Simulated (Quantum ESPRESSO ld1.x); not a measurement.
The numbers below are computed, except where a source is named.
The mendelevium ion Md7+, configuration [Rn] 5f8. Code: ld1.x of Quantum ESPRESSO 7.5. Model: Dirac Kohn-Sham, relativistic LDA (MacDonald-Vosko exchange, VWN5 correlation), spin-unpolarised, spherical densities, point nucleus; open shells fill j = l - 1/2 first.

Normalised radial functions P(r) = r R(r) (large component), r in bohr:

r,5d3/2,6s1/2,6p3/2
0.002442,0.0009,0.1505,0.0099
0.003256,0.0017,0.1612,0.0162
0.004343,0.0033,0.1637,0.0262
0.005793,0.0064,0.1525,0.0415
0.007726,0.0124,0.1210,0.0639
0.01031,0.0240,0.0637,0.0949
0.01374,0.0459,-0.0205,0.1337
0.01833,0.0853,-0.1214,0.1750
0.02445,0.1524,-0.2103,0.2043
0.03261,0.2563,-0.2381,0.1970
0.04349,0.3943,-0.1530,0.1236
0.05848,0.5340,0.0589,-0.0310
0.07799,0.5761,0.2810,-0.2074
0.104,0.3977,0.3111,-0.2801
0.1387,-0.0576,0.0190,-0.1205
0.1851,-0.6054,-0.3812,0.2136
0.2468,-0.7989,-0.3866,0.3897
0.3292,-0.2911,0.1684,0.1064
0.4391,0.6749,0.6478,-0.4157
0.5856,1.3486,0.3028,-0.5211
0.781,1.2639,-0.6118,0.0580
1.05,0.7031,-1.1408,0.8020
1.401,0.2443,-0.9011,1.0114
1.868,0.0490,-0.3974,0.6840
2.491,0.0049,-0.0940,0.2624
3.323,0.0002,-0.0103,0.0519
4.432,0.0000,-0.0004,0.0045

5d3/2: eigenvalue -260.77 eV, 2 radial nodes at r = 0.135, 0.361 bohr, <r> = 0.705 bohr, 90 % of the charge inside 1.02 bohr. 6s1/2: eigenvalue -160.88 eV, 5 radial nodes at r = 0.0129, 0.0545, 0.141, 0.306, 0.648 bohr, <r> = 1.16 bohr, 90 % of the charge inside 1.62 bohr. 6p3/2: eigenvalue -112.44 eV, 4 radial nodes at r = 0.0556, 0.155, 0.349, 0.765 bohr, <r> = 1.43 bohr, 90 % of the charge inside 2.01 bohr.

Run time: the calculation behind this took 0.93 s on one thread of Intel Xeon at 2.6 GHz. The host was shared with other jobs, which can slow a run.
